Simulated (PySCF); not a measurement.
CH₄N (SMILES [CH2]N), doublet (typed; the unrestricted solution is spin-contaminated), geometry from GFN2-xTB, with bond 6-1 at 2.2 times its length.

PySCF was given this input:
```python
from pyscf import gto, scf, dft

mol = gto.M(
    atom='''
C     0.119698    0.720717   -0.007638
N    -0.084842   -0.657662    0.006840
H    -0.519385   -1.000904    0.852403
H    -0.528370   -1.017213   -0.827202
H     0.466667    1.157685    0.909412
H     0.861301    1.642613   -2.051486
''',
    basis='6-311g**',
    charge=0,
    spin=1,
    verbose=4,
)

mf = dft.UKS(mol)
mf.xc = 'b3lyp'
mf.kernel()
mo_i, mo_e, stable_i, stable_e = mf.stability(internal=True, external=False, return_status=True, nroots=6, tol=1e-6)
print('internally stable:', stable_i, ' externally stable:', stable_e)
if not stable_i:
    umf = mf.copy()
    umf.scf_summary = {}
    umf.kernel(umf.make_rdm1(mo_i, mf.mo_occ))
```

### Question
Estimate the nuclear repulsion energy that B3LYP/6-311G** (PySCF) returns for this input.

### Answer
34.8049 Eh

### Question
Estimate the <S^2> that B3LYP/6-311G** returns for this input.

### Answer
0.873

### Question
Estimate the HOMO energy that B3LYP/6-311G** returns for this input.

### Answer
-5.25 eV

### Question
Estimate the total energy that B3LYP/6-311G** returns for this input.

### Answer
-95.0916 Eh

These values belong to the state on which the SCF converged, which isn't shown to be the lowest.

### Question
Roughly what does it cost on one core?

### Answer
roughly 29 core-seconds.
